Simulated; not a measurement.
Gas-phase electronic energies from the program, PBE0-D4/def2-TZVP geometries. CBS: MP2 limit from def2 TZ/QZ plus the TZ coupled-cluster correction, frozen cores. This one scheme is used for every species. Functionals use def2-TZVPP. One conformer a species, not always the lowest.

Reaction (formal exchange of groups at the Si–C bond): `F[SiH]([SiH3])[CH2][AlH2]` + `C=O` → `O=C[SiH](F)[SiH3]` + `[CH3][AlH2]`

`F[SiH]([SiH3])[CH2][AlH2]`:

Cartesian coordinates in Å:
```
F -0.097 -2.353 -1.650
Si -0.122 -1.385 -0.368
Si 1.757 0.024 -0.333
C -1.467 -0.143 -0.310
Al -0.808 1.262 0.936
H -0.120 -2.254 0.836
H 1.217 1.197 0.490
H 2.100 0.643 -1.639
H 2.989 -0.394 0.381
H -1.608 0.332 -1.287
H -2.421 -0.567 0.017
H -0.872 2.779 0.477
H -0.548 0.858 2.450
```

`C=O`:

Cartesian coordinates in Å:
```
C 0.004 -0.002 0.001
O -1.086 0.384 -0.301
H 0.733 0.649 0.526
H 0.348 -1.031 -0.226
```

`O=C[SiH](F)[SiH3]`:

Z-matrix (Å, degrees):
```
Si
C 1 1.921
Si 1 2.344 2 109.4
F 1 1.607 2 108.6 3 -121.1
H 1 1.486 2 107.0 3 122.4
O 2 1.206 1 119.0 3 -57.5
H 2 1.116 1 121.0 3 122.0
H 3 1.485 1 108.5 2 61.8
H 3 1.486 1 109.8 2 -178.3
H 3 1.486 1 109.5 2 -58.1
```

`[CH3][AlH2]`:

```xyz
7

C    -0.048    0.293    0.845
Al    0.075   -0.369   -0.986
H     0.927    0.556    1.263
H    -0.656    1.206    0.864
H    -0.533   -0.421    1.516
H     1.253    0.107   -1.943
H    -1.019   -1.371   -1.559
```

CCSD(T)/CBS gives +10.8 kcal/mol.

(1) Another level gave +10.8 kcal/mol. Which?
A. r2SCAN-D4/def2-TZVPP
B. B2PLYP/def2-TZVPP
C. HF/def2-TZVPP
D. PBE/def2-TZVPP

Largest T1 diagnostic among the species: 0.015.

Results:

(1) A. r2SCAN-D4 10.8, HF/def2-TZVPP 5.4, PBE 9.1, B2PLYP 8.1 kcal/mol.

In def2-TZVPP, CCSD(T) changes the Hartree–Fock value by +5.4 kcal/mol (the triples alone add +0.7 kcal/mol) and MP2 changes it by +6.2 kcal/mol. From PBE to PBE0 (25 % exact exchange), in def2-TZVPP and without D4, ΔE moves by +1.1 kcal/mol. The D4 term adds +2.5 kcal/mol with B3LYP and +1.4 kcal/mol with PBE0; it sums over pairs of atoms, weighted by their polarisabilities, and B3LYP, whose exchange is more repulsive, gets the larger term.

B3LYP here is the variant with VWN-RPA as its local correlation; programs differ in this.

CCSD(T)/CBS has its own doubt, a few kJ/mol and more with outer-core shells, so smaller differences from it don't rank the levels.

Wall-clock times of runs on species here (4 to 13 atoms): PBE0-D4/def2-TZVPP single point (4 runs), 0.35 to 6 s each on 2 to 4 threads; r2SCAN-D4/def2-TZVPP single point (4 runs), 0.75 to 8.5 s each on 2 to 4 threads; PBE0-D4/def2-TZVP relaxation (4 runs), 4.1 to 50 s each on 2 to 4 threads; PBE0-D4/def2-TZVP vibrational analysis (2 runs), 4 to 36 s each on 2 threads; CCSD(T)/def2-TZVPP single point (4 runs), 1 s to 5.5 min each on 2 to 4 threads. They ran on Arm Neoverse V1 or Intel Xeon Platinum 8488C (where recorded). Some hosts were shared, so the times are rough. The program was a development build.
